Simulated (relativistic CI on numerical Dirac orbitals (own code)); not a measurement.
Inner-shell lines of Lu50+

Method of calculation: Dirac-Coulomb-Breit CI, KLI orbitals optimised for each configuration, model QED (radiative potential, 1s self-energy scaled to tabulated hydrogen-like ionisation energies), unscaled Slater integrals (own radial code, finite nucleus).

Configuration list (outside the closed core 1s2 2p6 3s2 3p6): 2s2 3d3, 2s 3d3 4p. Levels of other configurations are missing.

The table holds the strongest lines. The upper levels have an inner-shell vacancy. Auger decay, open to those above the ionisation limit, is not computed, and radiative decays to configurations outside the model are missing too. Absolute energies can be off by a few tenths of a per cent, so close lines can change order. LS names give the leading component, which can be well under half, for lower levels too. Brackets number the levels in order of energy.

| E (eV) | Upper | Lower | A (s⁻¹) | gA (s⁻¹) |
| --- | --- | --- | --- | --- |
| 11405.7 | 2s 3d3 4p 2H°_11/2 [32] | 2s2 3d3 2H_9/2 [4] | 9.30e+13 | 1.12e+15 |
| 11406.4 | 2s 3d3 4p 4G°_11/2 [56] | 2s2 3d3 4F_9/2 [9] | 8.67e+13 | 1.04e+15 |
| 11408.2 | 2s 3d3 4p 2I°_13/2 [63] | 2s2 3d3 2H_11/2 [12] | 9.28e+13 | 1.30e+15 |
| 11411.3 | 2s 3d3 4p 2G°_9/2 [74] | 2s2 3d3 2F_7/2 [15] | 7.74e+13 | 7.74e+14 |
| 11412.2 | 2s 3d3 4p 2H°_11/2 [125] | 2s2 3d3 2G_9/2 [17] | 9.20e+13 | 1.10e+15 |
| 11424.5 | 2s 3d3 4p 2G°_9/2 [79] | 2s2 3d3 2H_11/2 [12] | 8.06e+13 | 8.06e+14 |
| 11509.1 | 2s 3d3 4p 2G°_9/2 [100] | 2s2 3d3 2H_9/2 [4] | 8.84e+13 | 8.84e+14 |
| 11510.8 | 2s 3d3 4p 4D°_7/2 [149] | 2s2 3d3 4F_9/2 [9] | 9.81e+13 | 7.85e+14 |
| 11511.3 | 2s 3d3 4p 2H°_11/2 [163] | 2s2 3d3 2H_11/2 [12] | 8.78e+13 | 1.05e+15 |
| 11513.0 | 2s 3d3 4p 2G°_7/2 [107] | 2s2 3d3 2H_9/2 [4] | 1.36e+14 | 1.08e+15 |
| 11514.5 | 2s 3d3 4p 2F°_7/2 [185] | 2s2 3d3 2F_7/2 [15] | 9.30e+13 | 7.44e+14 |
| 11514.8 | 2s 3d3 4p 4F°_9/2 [212] | 2s2 3d3 2G_9/2 [17] | 9.06e+13 | 9.06e+14 |
| 11515.8 | 2s 3d3 4p 2F°_7/2 [213] | 2s2 3d3 2G_9/2 [17] | 1.16e+14 | 9.31e+14 |
| 11518.5 | 2s 3d3 4p 2H°_9/2 [114] | 2s2 3d3 2G_7/2 [5] | 9.53e+13 | 9.53e+14 |
| 11519.1 | 2s 3d3 4p 2F°_5/2 [207] | 2s2 3d3 2D_3/2 [16] | 1.44e+14 | 8.61e+14 |
| 11519.5 | 2s 3d3 4p 2H°_11/2 [117] | 2s2 3d3 2H_9/2 [4] | 8.43e+13 | 1.01e+15 |
| 11524.0 | 2s 3d3 4p 4G°_11/2 [169] | 2s2 3d3 4F_9/2 [9] | 9.23e+13 | 1.11e+15 |
| 11524.3 | 2s 3d3 4p 2G°_9/2 [198] | 2s2 3d3 2F_7/2 [15] | 7.95e+13 | 7.95e+14 |
| 11524.5 | 2s 3d3 4p 2I°_13/2 [184] | 2s2 3d3 2H_11/2 [12] | 1.06e+14 | 1.49e+15 |
| 11528.7 | 2s 3d3 4p 4G°_11/2 [214] | 2s2 3d3 2G_9/2 [17] | 1.04e+14 | 1.24e+15 |

Cost: the run behind this took 0.39 s (wall time) on one thread (processor not recorded).
